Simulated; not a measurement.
These are the eigenvalues of the occupied orbitals of an atom or ion with whole-number occupations (hartree). All-electron calculation, Dirac Kohn-Sham, exchange-only LDA, spin-unpolarised, spherical densities, finite nucleus; Fermi nuclear charge, rms radius of each element as measured or else 0.836 A^(1/3) + 0.57 fm. Program: a radial shooting solver on a logarithmic mesh with Libxc functionals.

| orbital | eigenvalue |
|---|---|
| 1s1/2 | -4593.267 |
| 2s1/2 | -868.6226 |
| 2p1/2 | -839.8359 |
| 2p3/2 | -674.8556 |
| 3s1/2 | -221.5863 |
| 3p1/2 | -208.1873 |
| 3p3/2 | -169.8613 |
| 3d3/2 | -148.3786 |
| 3d5/2 | -140.7367 |
| 4s1/2 | -57.54150 |
| 4p1/2 | -51.39422 |
| 4p3/2 | -41.23158 |
| 4d3/2 | -31.37935 |
| 4d5/2 | -29.52933 |
| 4f5/2 | -16.54736 |
| 4f7/2 | -16.05193 |
| 5s1/2 | -13.04374 |
| 5p1/2 | -10.58363 |
| 5p3/2 | -8.07017 |
| 5d3/2 | -4.44922 |
| 5d5/2 | -4.07577 |
| 6s1/2 | -2.03582 |
| 6p1/2 | -1.32397 |
| 6p3/2 | -0.93522 |
| 7s1/2 | -0.30813 |
| 5f5/2 | -0.28944 |
| 5f7/2 | -0.24763 |

Which element is it, and in what charge state? The configuration may be excited. Open shells, if any, fill j = l - 1/2 first.

Answer. Z = 95, americium, charge +1: Am+ in [Rn] 5f7 7s1. The list shows which subshells hold electrons but not how many an open one holds; the 1s level, -4593.3 hartree, gives Z - s = 95.8 by -(Z - s)^2/2, which with screening and relativity narrows Z to a few neighbours, and the depths of the outer levels then fix element, charge and occupations together.

Timing: the calculation behind this needed 0.31 s (wall time) on one thread (processor not recorded).
